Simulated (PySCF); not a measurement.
**A small calculation by hand: chemical shift, span and skew from a shielding tensor**

B(H)(F)2(HOMe) (CH₅BF₂O), SMILES CO.FBF (of its parts, which are bonded in the computed structure), neutral, multiplicity 1. Atoms are numbered in the order given.

```xyz
10

B      0.6478    -0.5022     0.4616
H      1.8044    -0.8313     0.2720
F      0.4343     0.4676     1.3969
F     -0.3060    -1.4649     0.4395
C     -0.9772     0.9226    -1.1013
O      0.3209     0.3313    -1.0002
H     -1.1120     1.7015    -0.3378
H     -1.6900     0.1101    -0.9234
H     -1.1155     1.3282    -2.1123
H      1.0148     0.9924    -1.1242
```

Coordinates come from a PBE0-D3(BJ)/def2-SVP optimisation. The structure was generated by enumeration; whether it is a known compound was not checked.

GIAO shieldings from HF/pcSseg-1 in PySCF, non-relativistic, no solvent. The symmetric part of the tensor of C5 has the principal values 118.9, 125.7, 187.7 ppm. The same nucleus in TMS has σ = 192.6 ppm at this level (PySCF, at its B3LYP-D3(BJ)/def2-TZVP geometry).

Q: Work out the isotropic shielding, the ¹³C shift against TMS, the span and the skew.

A: 
σ(iso) = (σ11 + σ22 + σ33)/3 = 144.1 ppm. δ = σ(ref) − σ(iso) = 192.6 − (144.1) = 48.5 ppm.
Span Ω = σ33 − σ11 = 68.8 ppm. Skew κ = 3(σ(iso) − σ22)/Ω = 0.80. Tumbling in solution averages the tensor to δ; in a static solid the shielding alone would spread this spin-1/2 line over Ω.
